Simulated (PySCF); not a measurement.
Compound: C5H10GeSi.
Structure used (PBE0-D3(BJ)/def2-SVP), in Å, numbered top down from 1:
```
atom  x, y, z in Å
C1     0.456    3.069   -0.090
C2     0.058    1.986    0.296
Si3   -0.518    0.325    0.847
C4    -2.268    0.057    0.242
C5    -2.654   -0.998   -0.484
C6     0.653   -0.984    0.198
Ge7    2.534   -0.724    0.689
H8     0.815    4.027   -0.424
H9    -0.499    0.332    2.343
H10   -3.023    0.808    0.509
H11   -3.690   -1.129   -0.814
H12   -1.951   -1.782   -0.787
H13    0.597   -1.007   -0.904
H14    0.332   -1.972    0.568
H15    2.664   -0.558    2.214
H16    3.354   -1.954    0.253
H17    3.095    0.527   -0.008
```

Theory: core-valence-separated Tamm–Dancoff BHandHLYP/aug-pcX-1 (pcseg-1 on H, def2-SVPD on Si, def2-SVPD on Ge) in PySCF, non-relativistic, gas phase, PBE0-D3(BJ)/def2-SVP geometry. Absolute energies from this functional tend to lie a few eV below measured edges; no shift was applied.

Q: What does the C 1s absorption edge look like?

A: 
```tsv
E (eV)	f	core hole on	main final orbital	polarisation
282.12	0.0543	C4	LUMO (60 %)	normal to the local trigonal plane
282.30	0.0637	C5	LUMO (59 %)	normal to the local trigonal plane
282.83	0.1072	C2	LUMO+4/LUMO+5 (2 roots, f summed)	across the triple bond
283.13	0.0528	C1	spread	across the triple bond
283.18	0.0532	C1	LUMO+4 (32 %)	across the triple bond
285.10	0.0009	C6	LUMO+1 (53 %)	–
285.57	0.0348	C6	spread	–
285.66	0.0121	C4	LUMO+3 (48 %)	in the local trigonal plane
285.76	0.0195	C6	spread	–
285.83	0.0058	C2	LUMO (58 %)	mixed
285.90	0.0109	C6	spread	–
285.94	0.0070	C5	LUMO+1 (46 %)	in the local trigonal plane
285.97	0.0115	C1	LUMO+2 (57 %)	along the triple bond
286.03	0.0112	C4	LUMO+1 (32 %)	in the local trigonal plane
286.06	0.0237	C6	LUMO+8 (45 %)	–
286.13	0.0108	C4	spread	in the local trigonal plane
286.26	0.0019	C2	LUMO+2 (57 %)	mixed
286.26	0.0089	C6	LUMO+4 (35 %)	–
286.48	0.0274	C5	spread	in the local trigonal plane
286.49	0.0059	C2	spread	across the triple bond
286.73	0.0070	C2	LUMO+3 (44 %)	across the triple bond
```

The first line with a tenth or more of the strongest one's intensity is at 282.12 eV (f = 0.054), with the hole on C4 (alkene CH carbon), polarised normal to the local trigonal plane: a 1s→π* resonance. The strongest listed is at 282.83 eV (f = 0.107, sum of 2; C2, 1s→π*).

Roots within 0.03 eV whose holes lie on the same, on equivalent or on shared atoms are summed into one line, and the highest roots are left out, as the search may have cut off their partners. Final orbitals are the ground state's empty Kohn–Sham orbitals. A dash: too weak, shared between unlike atoms, or no plane or axis to refer to.

Q: What are the wavelength and the wavenumber of the 286.03 eV line?

A: λ = 12398.42 eV Å/286.03 eV = 43.347 Å; 2.3070 × 10⁶ cm⁻¹.

Only the lowest roots of each edge were sought. Relativistic effects, spin–orbit coupling among them, are left out although an element past zinc is present.

The run took 37 s on one thread of an Arm Neoverse V1, shared host with 32 logical CPUs at a one-minute load of 24, and the process peaked at 1.2 GiB of memory.

One conformer stands for the species.
